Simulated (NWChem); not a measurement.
```json
[
 {"": "A", "SMILES": "F/C=C(/F)[SiH3]", "formula": "C2H4F2Si", "geometry optimised at": "PBE0/def2-SVP"},
 {"": "B", "SMILES": "NB1CCC1", "formula": "C3H8BN", "geometry optimised at": "PBE-D3(BJ)/def2-SVP"},
 {"": "C", "SMILES": "[CH3][In]([OH])[F]", "formula": "CH4FInO", "geometry optimised at": "PBE0/def2-SVP"},
 {"": "D", "SMILES": "[OH][Pb][Br]", "formula": "PbHOBr, singlet", "geometry optimised at": "PBE0/def2-SVP"}
]
```

### Question
Rank by dipole moment, lowest first, as NWChem gives it at r2SCAN0/def2-SVP; def2 core potentials past Kr. Flexible species stand in one conformer each, which need not be the lowest.

### Answer
A (0.23 D), B (1.90 D), C (2.60 D), D (5.41 D)
